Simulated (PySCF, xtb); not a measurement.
4,5-dihydro-1,3-oxazol-2-ylsilane (C3H7NOSi), SMILES [SiH3]C1=NCCO1. Other conformers were not sampled.

Harmonic wavenumbers (cm⁻¹) from GFN2-xTB (xtb) at its own minimum, in rising order: 57, 144, 164, 190, 448, 485, 544, 608, 748, 754, 767, 783, 840, 907, 971, 1015, 1028, 1070, 1142, 1152, 1176, 1259, 1284, 1462, 1483, 1678, 2260, 2266, 2320, 2940, 2954, 2966, 2976.

**Question.** What does r2SCAN-D4/def2-SVP in PySCF give at its own minimum? (An estimate is asked for; the answer gives what the named calculation found.)

**Answer.** 70, 75, 168, 186, 437, 512, 635, 706, 760, 820, 897, 920, 936, 943, 962, 978, 996, 1102, 1165, 1198, 1236, 1306, 1354, 1463, 1496, 1686, 2235, 2240, 2269, 3041, 3059, 3087, 3122. Paired by order, the mean absolute difference is 53 cm⁻¹ and the zero-point energies are 58.4 and 60.1 kcal/mol.
